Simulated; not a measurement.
The numbers below are computed, except where a source is named.
Species: neutral mendelevium. Configuration: [Rn] 5f13 7s2. Code: a radial shooting solver on a logarithmic mesh with Libxc functionals. Model: scalar-relativistic Kohn-Sham, MS2 meta-GGA, spin-polarised, spherical densities, finite nucleus; open shells are filled with parallel spins first (spin-orbit coupling, left out, can overturn this in heavy ions); meta-GGA in the generalised Kohn-Sham scheme; Fermi nuclear charge, rms radius 5.89 fm (estimated from 0.836 A^(1/3) + 0.57 fm).

Radial electron density D(r) = 4 pi r^2 rho(r):

```
   r/bohr * D(r) (the largest magnitude, 200, reaches the edge; | marks zero)
0.0009489 |        *
 0.001307 |             *
   0.0018 |                  *
 0.002478 |                        *
  0.00344 |                                *
 0.004738 |                                     *
 0.006524 |                                        *
 0.008985 |                                       *
  0.01247 |                                    *
  0.01718 |                                    *
  0.02365 |                                            *
  0.03257 |                                                      *
  0.04522 |                                                    *
  0.06227 |                                            *
  0.08576 |                                                  *
   0.1181 |                                                    *
   0.1639 |                                    *
   0.2258 |                                       *
   0.3109 |                                 *
   0.4282 |                *
   0.5944 |              *
   0.8186 |          *
    1.127 |     *
    1.552 |  *
    2.155 |*
    2.968 *
    4.087 *
    5.628 *
    7.813 *
    10.76 *
```

D(r) has 5 maxima, at r = 0.00701, 0.0367, 0.105, 0.253, 0.567 bohr, and minima at 0.0148, 0.0648, 0.182, 0.515 bohr, inside which lie 1.80, 10.66, 30.33, 63.60 electrons.

Run time: the run behind this took 0.37 s of wall time on one thread (processor not recorded).
